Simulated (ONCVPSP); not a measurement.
## thorium, ONCV: configuration errors across variants

* Element: thorium
* Generator: ONCVPSP 4.0.1
* Type: optimised norm-conserving Vanderbilt (ONCV)
* Functional: LDA (Perdew-Wang 92)
* Relativity: scalar-relativistic
* Frozen core: [Xe] 4f14 5d10
* Valence charge: 12
* Reference configuration: 6s2 6p6 6d2 7s2
* Partial waves: 6s+7s: rc 2.60 bohr, ncon 4, nbas 8, qcut 4.2 1/bohr, 3 projectors, debl 1.3 Ha; 6p: rc 2.05 bohr, ncon 4, nbas 7, qcut 4.5 1/bohr, 2 projectors, debl 3.7 Ha; 6d: rc 4.00 bohr, ncon 5, nbas 10, qcut 4 1/bohr, 1 projector; f scattering state at 0.14 Ha: rc 4.25 bohr, ncon 3, nbas 7, qcut 3 1/bohr, 2 projectors, debl 2.5 Ha
* Local potential: polynomial inside 1.85 bohr (lpopt 5, dvloc0 4 Ha)
* Core correction: Teter function, fcfact 5, rcfact 1.45

In the f channel the program set the typed energies aside and used -0.147, 2.353 Ha.

All-electron excitation energies from the reference (eV): (1) 6s2 6p6 6d2 7s1 7.088; (2) 6s2 6p6 6d2 7s0 19.562; (3) 6s2 6p6 6d1 7s0 38.586; (4) 6s2 6p6 6d1 7s2 7p1 2.310.

1 further variants failed, have other tests or too few solved ones, and are left out.

Errors AE − PS in meV (a dash: test not solved or not reliable):

```tsv
change	(1)	(2)	(3)	(4)	bound ghosts	GHOST(+) flags above zero
base	-4.4	-18	-13	+0.8	none	s
local potential polynomial inside 1.85 bohr (lpopt 5, dvloc0 -1 Ha)	-4.3	-17	-9.4	+1.5	none	s, p, f
p: qcut 4.9	-4.4	-19	-13	+0.9	none	s
f: qcut 4.6	-4.4	-18	-13	+0.8	none	s
core correction none	-3.3	-12	-3.9	+3.9	none	s
```

Q: Give the same row for: local potential polynomial inside 1.85 bohr (lpopt 5, dvloc0 5.5 Ha).

A: -4.5, -19, -14, +0.9; bound ghosts: none; GHOST(+) flags above zero: s.

Run times: 6 timed runs behind this took 4.8 to 5 s of wall time each (median 5 s), on one thread (processor not recorded).
